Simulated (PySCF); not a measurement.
Ga(F)2(Cl)(OH2) (ClF2GaH2O), SMILES O.[Ga]([F])([Cl])[F] (of its parts, which are bonded in the computed structure), neutral, multiplicity 1. Atoms are numbered in the order given.

```xyz
7

Ga     0.1188     0.1985     0.0000
F      0.8998     0.7241    -1.4843
F      0.8998     0.7241     1.4843
Cl    -1.9610    -0.2363     0.0000
O      1.2302    -1.5345     0.0000
H      1.8089    -1.4469     0.7781
H      1.8089    -1.4469    -0.7781
```
Charge 0, spin multiplicity 1.

The structure is a stationary point at r2SCAN-D4/def2-SVP. The structure was generated by enumeration; whether it is a known compound was not checked.

The numbers are results of ωB97X/def2-TZVP (PySCF), not measurements.

ESP charges are fitted to the potential on shells at 1.4 to 2.0 van der Waals radii. Atomic charges (e):

```
atom  ESP fit  Mulliken
----  -------  --------
Ga1      0.90       [?]
F2      -0.43       [?]
F3      -0.43       [?]
Cl4     -0.26     -0.24
O5      -0.66       [?]
H6       0.44      0.39
H7       0.44      0.39
```

Question: Fill in the missing entries. (An estimate is asked for; the answer gives what the named calculation found.)

Answer: 
- Ga1, Mulliken: 0.78
- F2, Mulliken: -0.40
- F3, Mulliken: -0.40
- O5, Mulliken: -0.51
